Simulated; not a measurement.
Program: an electronic-structure code. Geometries: PBE0-D4/def2-TZVP. ΔE: electronic, gas phase. CCSD(T)/CBS adds triple-zeta CCSD(T) − MP2 to the extrapolated MP2 energy (def2 sets, frozen cores). This one scheme is used for every species. DFT in def2-TZVPP. Elements past krypton have def2 core potentials. For In outer-core shells are correlated without core-valence functions, which leaves a few kJ/mol of doubt a bond. One conformer a species, not always the lowest.

`C[CH2][In]([OH])[OH]` + `CNBF` → `CN(C)BF` + `[CH3][In]([OH])[OH]`  (substitution at a C–C bond)

Q: Is it downhill or uphill in electronic energy at CCSD(T)/CBS, and by how much? (An estimate is asked.)

A: Computed: Uphill: ΔE = +0.07 eV.

Q: What do these levels give: LDA (SPW92), PBE-D4, r2SCANh-D4, ωB97X-V, B2PLYP, PBE, revPBE, BLYP, PBE0, RPA@PBE/def2-TZVPP, MP2/def2-TZVPP, SCS-MP2/def2-QZVPP? (Estimate.)

A: the program gave: LDA (SPW92) -0.01, PBE-D4 0.06, r2SCANh-D4 0.04, ωB97X-V 0.03, B2PLYP 0.06, PBE 0.08, revPBE 0.11, BLYP 0.09, PBE0 0.07, RPA@PBE/def2-TZVPP 0.03, MP2/def2-TZVPP 0.05, SCS-MP2/def2-QZVPP 0.07 eV.

Largest T1 diagnostic among the species: 0.016.

From BLYP to BHLYP (50 % exact exchange), in def2-TZVPP and without D4, ΔE moves by −0.03 eV. Leaving LDA and LC-ωPBE aside and taking each functional with its dispersion term where it has one, the values, not all of them listed here, spread over 0.03 eV, from CAM-B3LYP-D4 to PBE-D4. LDA lies −0.09 eV from PBE without D4.

Wall times of runs on species here (9 to 12 atoms): PBE-D4/def2-TZVPP single point (4 runs), 1.5 to 3.2 s each; PBE0-D4/def2-TZVP vibrational analysis (4 runs), 86 s to 3.6 min each. They ran on 2 to 4 threads of various AMD EPYC, Arm Neoverse and Intel Xeon processors (where recorded). Some hosts were shared, so the times are rough. The program was a development build.
